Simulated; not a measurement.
Question: The mean radii <r> (bohr) of the occupied orbitals of an atom or ion are listed with their occupations. Calculated with a radial shooting solver on a logarithmic mesh with Libxc functionals: non-relativistic Kohn-Sham, exchange-only LDA, spin-polarised, spherical densities, point nucleus.

| orbital | occ. | <r> |
|---|---|---|
| 1s up | 1 | 0.01532 |

Name the element and its charge. Open shells, if any, are filled with parallel spins first.

Answer: Z = 98, californium, charge +97: Cf97+ in 1s1. The 1s radius gives Z: for a bare nucleus <r> = 1.5/Z, 0.01531 bohr for Z = 98, and the self-interaction of the functional makes it slightly larger (0.01532 here). The occupations add up to 1, and the charge is Z minus that.

Cost: the calculation behind this took 0.03 s (wall time) on one thread (processor not recorded).
